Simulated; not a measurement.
Reactions of BClH4SSi (`S[SiH2]BCl`).

Computed with an electronic-structure code on PBE0-D4/def2-TZVP structures; ΔE is electronic, products minus reactants. CCSD(T)/CBS is the MP2 limit (def2-TZVPP, def2-QZVPP) plus CCSD(T) − MP2 in def2-TZVPP, frozen cores. This one scheme is used for every species. Each species was taken in one conformer, which may not be the lowest.

(1) Order these by ΔE at CCSD(T)/CBS, lowest first. (An estimate is asked.)
A. `S[SiH2]BCl` + `B[SiH](F)OC` → `B[SiH](F)BCl` + `CO[SiH2]S`
B. `S[SiH2]BCl` + `FCCCOCF` → `FCOB[SiH2]S` + `FCCCCl`
C. `S[SiH2]BCl` + `C=C(N)O` → `C=C(O)BCl` + `N[SiH2]S`
D. `S[SiH2]BCl` + `C[SiH]1C[SiH2]C1` → `C[SiH2]BCl` + `S[SiH]1C[SiH2]C1`
E. `S[SiH2]BCl` + ethylmethylamine → `CCN(C)BCl` + `[SiH3]S`
F. `S[SiH2]BCl` + ethanol → `OCC[SiH2]S` + `BCl`
G. `S[SiH2]BCl` + HCl → `ClBCl` + `[SiH3]S`

Largest T1 diagnostic: 0.014, for `B[SiH](F)BCl`.

Answers

(1) E (-169.8 kJ/mol), C (-127.9 kJ/mol), G (-105.0 kJ/mol), B (-48.7 kJ/mol), F (-19.3 kJ/mol), D (-4.6 kJ/mol), A (+14.1 kJ/mol).

Wall times of runs on species here: PBE0-D4/def2-TZVP vibrational analysis (14 runs), 1.5 s to 2.6 min each. They ran on 2 to 4 threads of various AMD EPYC, Arm Neoverse and Intel Xeon processors (where recorded), plus one NVIDIA H100 GPU for one of the runs. Some shared hosts and GPUs; development build.
